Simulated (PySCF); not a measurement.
## Levels along the 11-electron series

One electron added to the closed shell [Ne]: EOM-EA-CCSD calculated with PySCF 2.14, two-component X2C-1e with screened spin-orbit coupling, each ion in its own even-tempered basis, 1s2 frozen, the virtual space cut to natural spinors and corrected at second order; no Breit or QED terms. Binding energy of 3s1/2 and energies of the other levels above it, in eV.

```
  ion  3s1/2 binding  3p1/2 − 3s1/2  3p3/2 − 3s1/2  3d3/2 − 3s1/2  3d5/2 − 3s1/2  NIST ionisation energy
Rn⁷⁵⁺        10297.4         203.59         979.38         1209.5         1379.4         10290 ± 100 (t)
Fr⁷⁶⁺        10596.6         208.21         1029.5         1263.2         1442.2         10590 ± 110 (t)
Ra⁷⁷⁺        10900.5         212.05         1080.6         1317.7         1506.3         10890 ± 120 (t)
Ac⁷⁸⁺        11211.5         216.76         1135.5         1375.8         1574.4         11200 ± 120 (t)
Th⁷⁹⁺        11527.5         220.32         1191.7         1435.6         1644.5         11510 ± 140 (t)
Pa⁸⁰⁺        11851.0         225.52         1251.6         1499.0         1718.7         11840 ± 150 (t)
Cm⁸⁵⁺        13563.7         247.31         1592.3         1857.3         2137.4         13550 ± 220 (t)
Bk⁸⁶⁺        13926.7         251.18         1669.9         1938.3         2231.9         13910 ± 240 (t)
Cf⁸⁷⁺        14298.1         256.17         1752.3         2024.4         2332.0         14280 ± 250 (t)
Es⁸⁸⁺        14676.1         260.45         1837.2         2113.0         2435.0         14700 ± 300 (t)
```

Each ion has its own basis, which adds noise of up to about 0.1 % of the binding energies along the series.

The 3p interval goes from 775.8 to 1577 eV, as Z to the power 5.04; a hydrogen-like ion gives 4, and the power is higher where the screened charge Z − σ still grows faster than Z or where Zα is large.

NIST values marked (s) are semi-empirical, (t) theoretical.
